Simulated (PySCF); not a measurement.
Which level of theory gave which numbers?

Species: pivaloyl fluoride, C5H9FO.
InChI=1S/C5H9FO/c1-5(2,3)4(6)7/h1-3H3

The closed-shell ground state was solved 3 times with PySCF (density fitting, gas phase), always with PBE0, in these basis sets: 6-311+G(2d,p), 6-31G* and STO-3G. Isolated species at its PBE0-D3(BJ)/def2-SVP geometry, gas phase.

| row | total energy (Eh) | HOMO (eV) | LUMO (eV) | dipole (D) |
| --- | --- | --- | --- | --- |
| P | -365.8188 | -4.87 | 3.35 | 1.86 |
| Q | -370.6196 | -8.30 | 0.10 | 2.84 |
| R | -370.7394 | -8.68 | -0.36 | 3.09 |

Problem. Which basis belongs to which row?

Solution. P = STO-3G, Q = 6-31G*, R = 6-311+G(2d,p). From the lowest total energy up: 6-311+G(2d,p) (243 functions) 0 eV; 6-31G* (116 functions) +3.26 eV; STO-3G (44 functions) +133.90 eV.

The values belong to the conformer `[CH3:1][C:2]([CH3:3])([CH3:4])[C:5](=[O:6])[F:7]`: C1–C2–C5–O6 -1°.

Timing: 3 timed runs behind this (inputs of 16 atoms) took 5.1 to 42 s of wall time each, on one thread of Arm Neoverse V1. The hosts were shared with other jobs.
